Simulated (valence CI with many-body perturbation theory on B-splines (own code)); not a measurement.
Values are calculated unless marked as measured or tabulated.
**Ladder of approximations for Ac⁷⁺**

Method: valence CI with perturbative core correlation (CI+MBPT): four valence electrons over a frozen Dirac-Fock core [Xe] 4f14 5d10, a basis of 11 s, 11 p, 9 d, 7 f, 5 g, 2 h, 1 i functions for each j, with the one-electron correlation potential Σ1, the two-electron term Σ2, the three-electron term Σ3, Breit, model QED; selected CI, second order for the rest, scaled by the run's own slope (own B-spline code, finite nucleus).

No measured spectrum was set against this ion. As an estimate, levels hold to about 250 cm⁻¹ or 0.2 % of their energy and the worst to 1 %, as in measured heavy ions of charge 2 to 7; those with d or f electrons hold less well. Core correlation moves these levels by up to 16000 cm⁻¹, and in measured spectra 5 to 20 % of such shifts remained as error; rates that hang on mixing are uncertain with them.

Each rung adds one term. CI alone is the Dirac-Coulomb CI over the frozen core; QED comes last and gives the full result, which names the levels. Energies are above (6s^2 6p1/2^2) J=0 on the same rung, in cm⁻¹.

Levels are named by their leading jj configuration (3d3/2^4 stands for four electrons in 3d with j = 3/2), which in mixed levels can hold well under half, so a name can repeat and another be missing. Letters in brackets count levels of one name in rising energy.

| Level | CI alone | + Σ1 | + Σ2 | + Σ3 | + Breit | Full |
| --- | --- | --- | --- | --- | --- | --- |
| (6s^2 6p1/2 6p3/2) J=1 | 59863 | 62226 | 63181 | 63408 | 62677 | 62741 |
| (6s^2 6p1/2 6p3/2) J=2 | 66639 | 69083 | 69635 | 69989 | 69239 | 69300 |
| (6s^2 6p3/2^2) J=2 | 132329 | 137165 | 138655 | 139076 | 137585 | 137684 |
| (6s^2 6p3/2^2) J=0 | 150402 | 155417 | 156036 | 156166 | 154687 | 154770 |
| (5f5/2 6s^2 6p1/2) J=3 | 194944 | 197040 | 189040 | 189032 | 187374 | 187186 |
| (5f7/2 6s^2 6p1/2) J=3 | 202949 | 205852 | 197515 | 197569 | 195759 | 195591 |
| (5f5/2 6s^2 6p1/2) J=2 | 204983 | 207201 | 198922 | 198613 | 196924 | 196734 |
| (6s 6p1/2^2 6p3/2) J=2 | 188608 | 193103 | 197917 | 198089 | 197750 | 196913 |
| (5f7/2 6s^2 6p1/2) J=4 | 204966 | 207908 | 200282 | 199944 | 198103 | 197936 |
| (6s 6p1/2^2 6p3/2) J=1 | 213365 | 218408 | 219414 | 219544 | 219167 | 218373 |
| (6s 6p1/2 6p3/2^2) J=2 [a] | 241155 | 248017 | 253931 | 254329 | 253304 | 252629 |
| (6s^2 6p1/2 6d3/2) J=2 | 245736 | 253966 | 255727 | 256339 | 255317 | 255195 |
| (5f5/2 6s^2 6p3/2) J=3 | 261033 | 265612 | 258741 | 259061 | 256646 | 256494 |
| (5f7/2 6s^2 6p3/2) J=4 | 264738 | 269720 | 262945 | 263039 | 260546 | 260405 |
| (5f7/2 6s^2 6p3/2) J=5 | 267774 | 273168 | 266455 | 266261 | 263707 | 263580 |
| (5f5/2 6s^2 6p3/2) J=2 | 269336 | 273925 | 266404 | 266348 | 263939 | 263785 |
| (6s 6p1/2 6p3/2^2) J=3 | 253841 | 261198 | 265453 | 265897 | 264804 | 264246 |
| (5f7/2 6s^2 6p3/2) J=3 | 269604 | 274875 | 267599 | 267720 | 265175 | 265042 |
| (5f5/2 6s^2 6p3/2) J=1 | 273503 | 278163 | 270148 | 270004 | 267601 | 267448 |
| (5f5/2 6s^2 6p3/2) J=4 | 277809 | 282802 | 276009 | 275416 | 272912 | 272762 |
| (6s^2 6p1/2 6d3/2) J=1 | 271454 | 279363 | 275170 | 275329 | 274377 | 274177 |
| (5f7/2 6s^2 6p3/2) J=2 | 283885 | 289350 | 281970 | 281202 | 278637 | 278503 |
| (6s^2 6p1/2 6d5/2) J=2 | 274885 | 283261 | 281877 | 282332 | 281208 | 280950 |
| (6s^2 6p1/2 6d5/2) J=3 | 274266 | 282790 | 282127 | 282648 | 281497 | 281218 |
| (6s 6p1/2 6p3/2^2) J=0 | 272760 | 279841 | 283181 | 283381 | 282331 | 281556 |
| (6s 6p1/2 6p3/2^2) J=1 [a] | 283228 | 290855 | 291424 | 291601 | 290495 | 289801 |
| (6s 6p1/2 6p3/2^2) J=2 [b] | 291345 | 299171 | 295751 | 296037 | 294941 | 294317 |
| (6s 6p1/2 6p3/2^2) J=1 [b] | 298175 | 305433 | 299875 | 299961 | 298932 | 298199 |
| (5f5/2 6s 6p1/2^2) J=2 | 323588 | 327976 | 323586 | 323250 | 321962 | 320913 |
| (5f5/2 6s 6p1/2^2) J=3 | 325747 | 330299 | 325907 | 325591 | 324267 | 323213 |
| (5f7/2 6s 6p1/2^2) J=4 | 330204 | 335005 | 330831 | 330550 | 329106 | 328051 |

Task: How does the ionisation energy move along the ladder, and which term matters most?

Result: CI alone 99.66, + Σ1 101.54, + Σ2 101.18, + Σ3 101.18, + Breit 101.04, + QED 101.04 eV. The largest step is Σ1, 1.87 eV. NIST lists 98.9 ± 2.1 eV (theoretical).

Timing: the run behind this took 7.7 min of wall time on one thread of Intel Xeon at 2.3 GHz. The host was shared, so the time is rough.
